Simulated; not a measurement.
Values are calculated unless marked as measured or tabulated.
Q: Level of theory: scalar-relativistic Kohn-Sham, SCAN, spin-polarised, spherical densities, finite nucleus; open shells are filled with parallel spins first (spin-orbit coupling, left out, can overturn this in heavy ions); meta-GGA in the generalised Kohn-Sham scheme; Fermi nuclear charge, rms radius of each element as measured or else 0.836 A^(1/3) + 0.57 fm (a radial shooting solver on a logarithmic mesh with Libxc functionals). Each species is in its NIST ground configuration. Rank Rn+, Bi+, Po+, Pb+, Fr+, Tl+, At+ by mean radius of the outermost orbital (bohr), largest first.

A: Pb+ 2.97, Bi+ 2.75, Po+ 2.58, At+ 2.48, Tl+ 2.37, Rn+ 2.35, Fr+ 2.23.

Timing: 14 timed runs behind this took 0.34 to 0.59 s of wall time each (median 0.48 s), on one thread (processor not recorded).
